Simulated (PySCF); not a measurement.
**Worked example: refractive index and permittivity of the vapour**

Ga2(mu-NH2)2(Me)4 (C4H16Ga2N2), SMILES [CH3][Ga]([NH2])[CH3].[CH3][Ga]([CH3])[NH2] (of the two monomers; the molecule is their bridged dimer), neutral, multiplicity 1.

The structure is a stationary point at B3LYP-D3(BJ)/def2-SVP. The isomer is the one that the SMILES or the coordinates give; other isomers of the formula were not compared. One conformer was computed; it need not be the lowest.

M06-2X/def2-SVP run with PySCF gives a mean static polarisability of 105.1 bohr³ and a dipole moment of 0.00 D. Take an ideal gas at 298.15 K and 1 bar, whether or not the substance is that volatile.

Problem. Work out n − 1 in the optical limit and the static ε − 1.

Solution. 
Polarisability volume α' = 105.1 × 0.148185 = 15.57 Å³. Number density N = p/kT = 2.43e-5 Å⁻³.
Dilute limit of Lorentz–Lorenz: n − 1 = 2π N α' = 0.0024.
Orientation term of Debye: μ²/(3kT) = 8.098 Å³ × μ²(D²) = 0.00 Å³.
ε − 1 = 4π N (α' + μ²/3kT) = 0.0048. With no permanent dipole, ε equals n² in this model. Vibrational polarisation and dispersion are left out.
